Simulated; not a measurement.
Neutral livermorium, configuration [Rn] 5f14 6d10 7s1.5 7p4 7d0.5 (fractional occupations, a model configuration).

Calculated with a radial shooting solver on a logarithmic mesh with Libxc functionals: Dirac Kohn-Sham, PBEsol, spin-unpolarised, spherical densities, finite nucleus; open shells fill j = l - 1/2 first; Fermi nuclear charge, rms radius 6.12 fm (estimated from 0.836 A^(1/3) + 0.57 fm).

Energy parts (eV):
part                       energy
total                 -1421174.04
kinetic                2119111.26
electron-nucleus      -4018871.28
Hartree                 498855.53
exchange-correlation    -20269.56

Orbitals (lengths in bohr, moments of r in powers of bohr; r(90%) holds 90 % of the orbital's charge):
1s1/2: occ. 2; eigenvalue (eV) -210918.3; <r> 0.009157; r(90%) 0.0176
2s1/2: occ. 2; eigenvalue (eV) -43638.93; <r> 0.03749; r(90%) 0.0610
2p1/2: occ. 2; eigenvalue (eV) -42715.14; <r> 0.02865; r(90%) 0.0509
2p3/2: occ. 4; eigenvalue (eV) -29403.99; <r> 0.04281; r(90%) 0.0699
3s1/2: occ. 2; eigenvalue (eV) -11799.43; <r> 0.1001; r(90%) 0.150
3p1/2: occ. 2; eigenvalue (eV) -11307.76; <r> 0.09194; r(90%) 0.141
3p3/2: occ. 4; eigenvalue (eV) -8069.041; <r> 0.1172; r(90%) 0.176
3d3/2: occ. 4; eigenvalue (eV) -7259.943; <r> 0.09964; r(90%) 0.155
3d5/2: occ. 6; eigenvalue (eV) -6733.559; <r> 0.1063; r(90%) 0.164
4s1/2: occ. 2; eigenvalue (eV) -3438.993; <r> 0.2148; r(90%) 0.309
4p1/2: occ. 2; eigenvalue (eV) -3188.960; <r> 0.2096; r(90%) 0.305
4p3/2: occ. 4; eigenvalue (eV) -2255.066; <r> 0.2553; r(90%) 0.368
4d3/2: occ. 4; eigenvalue (eV) -1858.251; <r> 0.2462; r(90%) 0.363
4d5/2: occ. 6; eigenvalue (eV) -1713.807; <r> 0.2580; r(90%) 0.379
4f5/2: occ. 6; eigenvalue (eV) -1194.452; <r> 0.2369; r(90%) 0.360
4f7/2: occ. 8; eigenvalue (eV) -1151.448; <r> 0.2423; r(90%) 0.367
5s1/2: occ. 2; eigenvalue (eV) -931.7207; <r> 0.4224; r(90%) 0.595
5p1/2: occ. 2; eigenvalue (eV) -816.3450; <r> 0.4270; r(90%) 0.606
5p3/2: occ. 4; eigenvalue (eV) -541.4979; <r> 0.5147; r(90%) 0.728
5d3/2: occ. 4; eigenvalue (eV) -371.4811; <r> 0.5397; r(90%) 0.776
5d5/2: occ. 6; eigenvalue (eV) -333.6544; <r> 0.5647; r(90%) 0.811
6s1/2: occ. 2; eigenvalue (eV) -190.8930; <r> 0.8446; r(90%) 1.18
6p1/2: occ. 2; eigenvalue (eV) -146.7674; <r> 0.8903; r(90%) 1.26
5f5/2: occ. 6; eigenvalue (eV) -130.6608; <r> 0.6347; r(90%) 0.947
5f7/2: occ. 8; eigenvalue (eV) -122.1275; <r> 0.6495; r(90%) 0.970
6p3/2: occ. 4; eigenvalue (eV) -83.9606; <r> 1.108; r(90%) 1.57
6d3/2: occ. 4; eigenvalue (eV) -31.5393; <r> 1.358; r(90%) 1.99
6d5/2: occ. 6; eigenvalue (eV) -25.9350; <r> 1.451; r(90%) 2.13
7s1/2: occ. 1.5; eigenvalue (eV) -23.2896; <r> 1.961; r(90%) 2.81
7p1/2: occ. 2; eigenvalue (eV) -12.6740; <r> 2.307; r(90%) 3.38
7p3/2: occ. 2; eigenvalue (eV) -5.8519; <r> 3.192; r(90%) 4.74
7d3/2: occ. 0.5; eigenvalue (eV) -0.4232; <r> 12.62; r(90%) 19.5
7d5/2: occ. 0; eigenvalue (eV) -0.4047; <r> 13.23; r(90%) 20.0

The highest occupied level is 7d3/2 at -0.423 eV. Summed over all electrons, <r^2> = 181.7 bohr^2, which gives a Langevin (diamagnetic) susceptibility term of -144 x 10^-6 cm^3/mol. The electron density at the nucleus is 5.044e+07 e/bohr^3.

The calculation behind this took 0.38 s of wall time on one thread of Arm Neoverse N1. The host was shared with other jobs, which can slow a run.
